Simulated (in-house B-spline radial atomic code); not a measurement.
A calculation on Mt7+: its settings, and results tabulated from the run. Computed with a radial B-spline atomic code at the basis-set limit: scalar-relativistic (X2C) RPBE, spin-polarised, spherical fractional occupations, Fermi nucleus of rms radius 6.01962 fm.

Command:
```bash
python run_scf.py task.json out
```
Settings (nuclear radius in fm, mass in u):
```
Z                109
configuration    [Rn] 5f14 6d2
hamiltonian      x2c
method           rpbe,pbe
spin_polarised   True
nucleus          fermi
rms_radius       6.01962
atomic_mass      277.15353
speed_of_light   137.035999084
```

Output (hartree, bohr):
```
 radial grid: 67 intervals, B-splines of order 8, outer radius 24.9351 bohr

 iter        energy (Eh)    residual
    1      -43650.506412    2.83e+00
    2      -43665.986940    8.22e-01
    3      -43677.085914    1.62e-01
    4      -43677.423346    5.98e-02
    5      -43677.458313    2.44e-02
    6      -43677.462955    1.46e-03
    7      -43677.462965    2.06e-04
    8      -43677.462965    6.93e-05
    9      -43677.462965    6.37e-06
   10      -43677.462965    8.82e-08

 total energy                    -43677.46297
 kinetic                           60586.8790
 electron-nucleus                -119064.4750
 Hartree                           15479.1650
 exchange-correlation               -679.0320

 orbital      occ     eigenvalue          <r>       <r^2>       <1/r>       r_max
 1s up      1.000     -6522.7131   0.00928696 0.000130395      215.46    0.004516
 1s down    1.000     -6522.7133   0.00928696 0.000130395      215.46    0.004516
 2s up      1.000     -1311.4947    0.0421074  0.00218214     53.5158     0.03591
 2s down    1.000     -1311.4912    0.0421073  0.00218213     53.5159     0.03591
 2p up      3.000     -1021.1079    0.0418818  0.00217885     31.5605     0.03184
 2p down    3.000     -1021.1048    0.0418818  0.00217884     31.5606     0.03184
 3s up      1.000      -351.1228     0.111967   0.0145385     18.0416      0.1044
 3s down    1.000      -351.1217     0.111967   0.0145385     18.0415      0.1044
 3p up      3.000      -273.0702     0.119822   0.0168077     12.3615      0.1109
 3p down    3.000      -273.0691     0.119822   0.0168077     12.3615      0.1109
 3d up      5.000      -216.5650     0.111839   0.0146173     10.7109     0.09233
 3d down    5.000      -216.5627     0.111839   0.0146174     10.7109     0.09233
 4s up      1.000      -100.9324     0.240677   0.0656364     7.44712      0.2318
 4s down    1.000      -100.9297     0.240678   0.0656368       7.447      0.2318
 4p up      3.000       -75.4887     0.265908   0.0805042     5.54116      0.2549
 4p down    3.000       -75.4863     0.265907    0.080503     5.54112      0.2549
 4d up      5.000       -54.3024     0.276997   0.0882557     4.81917      0.2595
 4d down    5.000       -54.2996     0.276994   0.0882529     4.81919      0.2595
 5s up      1.000       -27.7453     0.479325    0.257213     3.34137       0.464
 5s down    1.000       -27.7387     0.479347    0.257238     3.34127       0.464
 5p up      3.000       -19.2993     0.547134    0.336214     2.58729      0.5238
 5p down    3.000       -19.2937     0.547167    0.336239     2.58699      0.5239
 4f up      7.000       -35.1643     0.264257   0.0806067     4.43575      0.2192
 4f down    7.000       -35.1616     0.264251   0.0806021     4.43582      0.2192
 5d up      5.000       -11.7801     0.625584    0.443591     2.15324      0.5819
 5d down    5.000       -11.7748     0.625387    0.443208     2.15351       0.582
 6s up      1.000        -7.3768     0.993595     1.09813     1.43441      0.9332
 6s down    1.000        -7.3465     0.989631     1.08932     1.44203      0.9313
 6p up      3.000        -5.1306      1.20474     1.61542     1.09534       1.115
 6p down    3.000        -5.0743       1.1993     1.60229     1.10288        1.11
 5f up      7.000        -5.1401     0.769484    0.690093     1.68872      0.6547
 5f down    7.000        -5.1271      0.76646    0.683874      1.6938      0.6544
 6d up      2.000        -3.1888      1.55737     2.71033    0.819936       1.408

 Slater integrals (Eh)
   F0(6p up,6p up)               0.745681
   F2(6p up,6p up)               0.411976
   F0(6p up,6p down)             0.747365
   F2(6p up,6p down)             0.412562
   F0(6p up,6d up)               0.640865
   F2(6p up,6d up)               0.329553
   G1(6p up,6d up)               0.373757
   G3(6p up,6d up)               0.239285
   F0(6p down,6p down)           0.749067
   F2(6p down,6p down)           0.413179
   F0(6p down,6d up)             0.641740
   F2(6p down,6d up)             0.328891
   F0(6d up,6d up)               0.577487
   F2(6d up,6d up)               0.317824
   F4(6d up,6d up)               0.217878
```

Cost of the run: 0.44 s on 1 thread of Arm Neoverse V1, on a shared host.

One-electron X2C: radii and densities carry no picture-change correction, so inner-shell <1/r> comes out high (for 1s by about 2 % at Z = 33, 5 % at 54, 10 % at 75, 30 % at 118) and <r> low.
